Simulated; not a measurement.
Values are calculated unless marked as measured or tabulated.
Species: U27+. Configuration: [Kr] 4d10 4f14 5s2 5p3 (the NIST ground configuration).

Code: a radial shooting solver on a logarithmic mesh with Libxc functionals. Model: scalar-relativistic Kohn-Sham, SCAN, spin-polarised, spherical densities, finite nucleus; open shells are filled with parallel spins first (spin-orbit coupling, left out, can overturn this in heavy ions); meta-GGA in the generalised Kohn-Sham scheme; Fermi nuclear charge, rms radius 5.8571 fm.

Energy parts (eV):
total: -752764.58
kinetic: 885429.89
electron-nucleus: -1857906.51
Hartree: 231836.23
exchange-correlation: -12124.19

Orbitals (lengths in bohr, moments of r in powers of bohr; <r^-3> diverges for s and p1/2; r(max) is where P^2 peaks):
orbital  occ.  eigenvalue (eV)  <1/r>      <r>    r(max)  <r^-3>
1s up       1        -116776.8  122.6  0.01366  0.008128       -
1s down     1        -116775.8  122.6  0.01366  0.008128       -
2s up       1        -22459.13  28.93  0.05729   0.04827       -
2s down     1        -22458.48  28.93  0.05729   0.04828       -
2p up       3        -18789.96  24.16  0.05338   0.04126   47550
2p down     3        -18789.00  24.16  0.05338   0.04126   47550
3s up       1        -6210.331  10.68   0.1476    0.1365       -
3s down     1        -6209.546  10.68   0.1476    0.1365       -
3p up       3        -5186.512  9.339   0.1518    0.1392   11570
3p down     3        -5185.625  9.339   0.1518    0.1392   11570
3d up       5        -4295.620  8.658   0.1381    0.1139    1285
3d down     5        -4294.626  8.658   0.1381    0.1139    1285
4s up       1        -2096.354  4.681   0.3182    0.3035       -
4s down     1        -2095.334  4.675   0.3184    0.3037       -
4p up       3        -1757.826  4.137   0.3414    0.3235    3094
4p down     3        -1757.012  4.134   0.3414    0.3238    3088
4d up       5        -1415.942  3.751   0.3526    0.3259   316.6
4d down     5        -1414.681  3.753   0.3522    0.3261   316.7
4f up       7        -1056.427  3.429   0.3442    0.2819   72.00
4f down     7        -1054.647  3.434   0.3433    0.2818   72.23
5s up       1        -945.1883  2.259   0.6250    0.6120       -
5s down     1        -934.8753  2.277   0.6222    0.6090       -
5p up       3        -825.8236  2.036   0.6766    0.6661   925.9

The highest occupied level is 5p up at -825.82 eV. For comparison, the ionisation energy in NIST's Atomic Spectra Database is 840 eV (theoretical). In exact Kohn-Sham theory the highest level is minus the ionisation energy; the functional's error, spin-orbit coupling or QED terms that a run lacks, the filling of open shells and the uncertainty of a tabulated value can all part the two. The density falls to 0.001 e/bohr^3 at r = 1.47 bohr. The spin density at the nucleus is -54.0 e/bohr^3 (1s -19.2, 2s 9.1, 3s 39.1, 4s 77.7, 5s -160.7). The electron density at the nucleus is 6.765e+06 e/bohr^3 (large components only). Summed over all electrons, <r^2> = 7.223 bohr^2, which gives a Langevin (diamagnetic) susceptibility term of -5.72 x 10^-6 cm^3/mol. Spin moment in Bohr magnetons: 3.

Empty levels of this run are not shown, since the potential may be unsettled where no density lies.

Timing: the calculation behind this took 0.32 s (wall time) on one thread (processor not recorded).
